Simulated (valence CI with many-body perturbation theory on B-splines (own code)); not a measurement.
# Level structure of Sg⁷⁵⁺

Method: configuration interaction combined with many-body perturbation theory (CI+MBPT): three valence electrons over a frozen Dirac-Fock core [Ar] 3d10, radial functions for each j: 11 s, 11 p, 9 d, 7 f, 5 g, 2 h, 1 i, with the one-electron correlation potential Σ1, the two-electron term Σ2, the three-electron term Σ3, Breit, model QED; selected CI, second order for the rest (own B-spline code, finite nucleus).

The last digits are not significant, and no measured levels were compared; by estimate large intervals hold to a few tenths of a per cent, small ones and those within an open d or f shell to about a per cent.

Levels 1 to 45 of 71, with energies above the lowest level, (4s^2 4p1/2) J=1/2. "Leading %" is the weight of the configuration and term that name the level; weights of strongly mixed levels are sums over their largest components and can fall short. In the jj column 3d3/2^4 stands for four electrons in 3d with j = 3/2. Lifetimes count E1, E2, E3, M1 and M2 decay at the calculated energies, and are blank where another channel may lead or the interval is too uncertain; long ones can be off by a factor of two.

| No. | Configuration | Term | J | E (× 10³ cm⁻¹) | Leading % | Second component | g | Lifetime | Leading jj |
| --- | --- | --- | --- | --- | --- | --- | --- | --- | --- |
| 1 | 4s²4p | ²P° | 1/2 | 0.00 | 100 |  | 0.647 |  | 4s^2 4p1/2 (100 %) |
| 2 | 4s4p² | ⁴P | 1/2 | 1554.8 | 48 | 32 % 4s4p² ²S | 2.032 | 9.18 ps | 4s 4p1/2^2 (100 %) |
| 3 | 4s²4p | ²P° | 3/2 | 5626.1 | 100 |  | 1.321 | 228 ps | 4s^2 4p3/2 (100 %) |
| 4 | 4s4p² | ⁴P | 3/2 | 6982.7 | 87 | 10 % 4s4p² ²D | 1.614 | 4.94 ps | 4s 4p1/2 4p3/2 (100 %) |
| 5 | 4s4p² | ²D | 5/2 | 7103.5 | 65 | 35 % 4s4p² ⁴P | 1.325 | 21.2 ps | 4s 4p1/2 4p3/2 (99 %) |
| 6 | 4s4p² | ²D | 3/2 | 7252.8 | 55 | 38 % 4s4p² ²P | 1.014 | 92.2 fs | 4s 4p1/2 4p3/2 (95 %) |
| 7 | 4s4p² | ²P | 1/2 | 7277.0 | 68 | 32 % 4s4p² ⁴P | 1.301 | 52.8 fs | 4s 4p1/2 4p3/2 (100 %) |
| 8 | 4s²4d | ²D | 3/2 | 7917.2 | 94 |  | 0.797 | 40.5 fs | 4s^2 4d3/2 (94 %) |
| 9 | 4p³ | ²P° | 3/2 | 8799.1 | 46 | 26 % 4p³ ²D° | 1.306 | 133 fs | 4p1/2^2 4p3/2 (94 %) |
| 10 | 4s²4d | ²D | 5/2 | 8954.6 | 99 |  | 1.190 | 575 fs | 4s^2 4d5/2 (99 %) |
| 11 | 4s4p4d | ⁴F° | 3/2 | 9155.9 | 75 | 19 % 4s4p4d ²D° | 0.514 | 1.26 ps | 4s 4p1/2 4d3/2 (98 %) |
| 12 | 4s4p4d | ⁴F° | 5/2 | 9273.5 | 38 | 36 % 4s4p4d ²F° | 1.009 | 8.26 ps | 4s 4p1/2 4d3/2 (99 %) |
| 13 | 4s4p4d | ⁴D° | 1/2 | 9448.3 | 53 | 41 % 4s4p4d ²P° | 0.423 | 44.3 fs | 4s 4p1/2 4d3/2 (100 %) |
| 14 | 4s4p4d | ²P° | 3/2 | 9485.8 | 32 | 28 % 4s4p4d ⁴D° | 1.235 | 35.8 fs | 4s 4p1/2 4d3/2 (96 %) |
| 15 | 4s4p4d | ⁴P° | 5/2 | 10326 | 39 | 32 % 4s4p4d ⁴D° | 1.353 | 596 fs | 4s 4p1/2 4d5/2 (100 %) |
| 16 | 4s4p4d | ²F° | 7/2 | 10422 | 40 | 37 % 4s4p4d ⁴F° | 1.228 | 686 fs | 4s 4p1/2 4d5/2 (99 %) |
| 17 | 4s4p4d | ²F° | 5/2 | 10499 | 50 | 24 % 4s4p4d ²D° | 1.032 | 622 fs | 4s 4p1/2 4d5/2 (99 %) |
| 18 | 4s4p4d | ²P° | 3/2 | 10519 | 39 | 32 % 4s4p4d ²D° | 1.118 | 395 fs | 4s 4p1/2 4d5/2 (98 %) |
| 19 | 4p²4d | ²D | 3/2 | 10930 | 43 | 32 % 4p²4d ⁴F | 0.781 | 2.67 ps | 4p1/2^2 4d3/2 (99 %) |
| 20 | 4s²4f | ²F° | 5/2 | 11251 | 99 |  | 0.846 | 910 fs | 4s^2 4f5/2 (99 %) |
| 21 | 4s²4f | ²F° | 7/2 | 11595 | 98 |  | 1.133 | 1.54 ps | 4s^2 4f7/2 (98 %) |
| 22 | 4p²4d | ²D | 5/2 | 12083 | 36 | 18 % 4p²4d ⁴D | 1.186 | 608 fs | 4p1/2^2 4d5/2 (97 %) |
| 23 | 4s4p4f | ⁴G | 5/2 | 12602 | 61 | 12 % 4s4p4f ⁴F | 0.754 | 701 fs | 4s 4p1/2 4f5/2 (94 %) |
| 24 | 4s4p² | ⁴P | 5/2 | 12660 | 53 | 29 % 4s4p² ²D | 1.334 | 246 fs | 4s 4p3/2^2 (82 %) |
| 25 | 4s4p4f | ⁴G | 7/2 | 12707 | 37 | 35 % 4s4p4f ²G | 0.989 | 854 fs | 4s 4p1/2 4f5/2 (99 %) |
| 26 | 4s4p4f | ⁴F | 3/2 | 12764 | 45 | 39 % 4s4p4f ²D | 0.678 | 363 fs | 4s 4p1/2 4f5/2 (94 %) |
| 27 | 4s4p4f | ²D | 5/2 | 12784 | 27 | 21 % 4s4p4f ²F | 1.113 | 588 fs | 4s 4p1/2 4f5/2 (86 %) |
| 28 | 4s4p² | ²S | 1/2 | 12896 | 67 | 20 % 4s4p² ⁴P | 1.959 | 73.7 fs | 4s 4p3/2^2 (100 %) |
| 29 | 4s4p² | ²P | 3/2 | 12946 | 55 | 31 % 4s4p² ²D | 1.160 | 37.5 fs | 4s 4p3/2^2 (94 %) |
| 30 | 4s4p4f | ⁴D | 7/2 | 12973 | 38 | 27 % 4s4p4f ⁴F | 1.220 | 1.67 ps | 4s 4p1/2 4f7/2 (100 %) |
| 31 | 4s4p4f | ²G | 9/2 | 13076 | 41 | 32 % 4s4p4f ⁴G | 1.177 | 1.81 ps | 4s 4p1/2 4f7/2 (100 %) |
| 32 | 4s4p4f | ²G | 7/2 | 13108 | 44 | 27 % 4s4p4f ²F | 1.050 | 1.54 ps | 4s 4p1/2 4f7/2 (99 %) |
| 33 | 4s4p4f | ²D | 5/2 | 13130 | 42 | 30 % 4s4p4f ²F | 1.066 | 1.21 ps | 4s 4p1/2 4f7/2 (96 %) |
| 34 | 4p³ | ²D° | 5/2 | 14330 | 34 | 20 % 4p²4f ²F° | 0.970 | 137 fs | 4p1/2^2 4f5/2 (63 %) |
| 35 | 4p³ | ⁴S° | 3/2 | 14362 | 54 | 44 % 4p³ ²D° | 1.447 | 39.8 fs | 4p1/2 4p3/2^2 (98 %) |
| 36 | 4p³ | ²D° | 5/2 | 14408 | 58 | 12 % 4p²4f ²F° | 1.055 | 88.0 fs | 4p1/2 4p3/2^2 (58 %) |
| 37 | 4p³ | ²P° | 1/2 | 14489 | 94 |  | 0.654 | 49.1 fs | 4p1/2 4p3/2^2 (94 %) |
| 38 | 4p²4f | ²F° | 7/2 | 14728 | 38 | 17 % 4p²4f ⁴F° | 1.133 | 1.23 ps | 4p1/2^2 4f7/2 (99 %) |
| 39 | 4s4p4d | ⁴D° | 3/2 | 14898 | 45 | 34 % 4s4p4d ⁴P° | 1.267 | 54.1 fs | 4s 4p3/2 4d3/2 (100 %) |
| 40 | 4s4p4d | ⁴P° | 1/2 | 14902 | 82 | 15 % 4s4p4d ⁴D° | 2.198 | 61.0 fs | 4s 4p3/2 4d3/2 (99 %) |
| 41 | 4s4p4d | ⁴D° | 5/2 | 14908 | 43 | 24 % 4s4p4d ⁴F° | 1.218 | 46.0 fs | 4s 4p3/2 4d3/2 (95 %) |
| 42 | 4s4p4d | ²F° | 7/2 | 14960 | 45 | 42 % 4s4p4d ⁴F° | 1.206 | 60.4 fs | 4s 4p3/2 4d3/2 (98 %) |
| 43 | 4s4p4d | ²D° | 3/2 | 15123 | 59 | 17 % 4s4p4d ⁴P° | 0.981 | 28.3 fs | 4s 4p3/2 4d3/2 (97 %) |
| 44 | 4s4p4d | ²F° | 5/2 | 15176 | 64 | 16 % 4s4p4d ²D° | 0.954 | 24.9 fs | 4s 4p3/2 4d3/2 (97 %) |
| 45 | 4s4p4d | ²P° | 1/2 | 15197 | 69 | 23 % 4s4p4d ⁴D° | 0.582 | 24.5 fs | 4s 4p3/2 4d3/2 (95 %) |

The ionisation energy to 4s² ¹S0 of the next ion comes out as 6570.7 eV (NIST: 6570 ± 100 eV (theoretical)). All 71 levels together are meant to be complete up to 17855 × 10³ cm⁻¹.

Cost: the run behind this took 1.7 min of wall time on one thread of Arm Neoverse V2. The host was shared, so the time is rough.
